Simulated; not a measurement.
Consider the silylene formation by 1,1-elimination: `CC[SiH](O)F` → ethanol + `F[SiH]`.

Isolated molecules relaxed with PBE0-D4/def2-TZVP; ΔE leaves out vibrations. CCSD(T)/CBS adds triple-zeta CCSD(T) − MP2 to the extrapolated MP2 energy (def2 sets, frozen cores). This one scheme is used for every species. DFT in def2-TZVPP. One conformer a species, not always the lowest.

`CC[SiH](O)F`:

Cartesian coordinates in Å:
```
C 1.060 1.144 0.072
C 0.657 -0.227 -0.467
Si -1.144 -0.614 -0.233
O -1.602 -0.621 1.337
F -1.412 -2.055 -0.880
H 2.120 1.346 -0.097
H 0.875 1.222 1.146
H 0.494 1.945 -0.412
H 1.247 -1.019 0.009
H 0.877 -0.300 -1.538
H -2.044 0.355 -0.893
H -1.127 -1.176 1.956
```

`CCO`:

Z-matrix (Å, degrees):
```
C
C 1 1.513
H 1 1.092 2 110.6
H 1 1.093 2 110.8 3 120.4
H 1 1.095 2 111.1 3 -120.1
O 2 1.413 1 112.9 3 56.8
H 2 1.099 1 110.2 3 -178.8
H 2 1.093 1 110.3 3 -60.9
H 6 0.961 2 108.2 1 58.8
```

`F[SiH]`:

Cartesian coordinates in Å:
```
F 0.318 0.680 -0.988
Si -0.699 -0.012 0.054
H 0.381 -0.668 0.934
```

CCSD(T)/CBS gives +96.1 kcal/mol.

(1) Another level gave +85.6 kcal/mol. Which?
A. revPBE/def2-TZVPP
B. ωB97X-V/def2-TZVPP
C. r2SCAN-D4/def2-TZVPP
D. PBE-D4/def2-TZVPP

Largest T1 diagnostic among the species: 0.015.

## Answers

(1) A. revPBE 85.6, r2SCAN-D4 100.0, ωB97X-V 96.3, PBE-D4 92.0 kcal/mol.

Leaving LDA and LC-ωPBE aside and taking each functional with its dispersion term where it has one, the values, not all of them listed here, spread over 13.0 kcal/mol, from BLYP-D4 to r2SCAN0-D4. LDA lies +9.0 kcal/mol from PBE without D4. In def2-TZVPP, CCSD(T) changes the Hartree–Fock value by +1.7 kcal/mol (the triples alone add +0.4 kcal/mol) and MP2 changes it by +7.7 kcal/mol.

CCSD(T)/CBS has its own doubt, a few kJ/mol and more with outer-core shells, so smaller differences from it don't rank the levels.

Wall-clock times of runs on species here (3 to 12 atoms): BLYP-D4/def2-TZVPP single point (3 runs), 0.4 to 2.2 s each; PBE0-D4/def2-TZVPP single point (3 runs), 0.4 to 3.1 s each; r2SCAN-D4/def2-TZVPP single point (3 runs), 1 to 4.9 s each; r2SCAN0-D4/def2-TZVPP single point (3 runs), 1.3 to 5.5 s each; PBE0-D4/def2-TZVP relaxation (3 runs), 3 to 27 s each; PBE0-D4/def2-TZVP vibrational analysis (3 runs), 3.7 s to 2.9 min each. They ran on 2 to 4 threads of Arm Neoverse V1 (where recorded). Some hosts were shared, so the times are rough. The program was a development build.
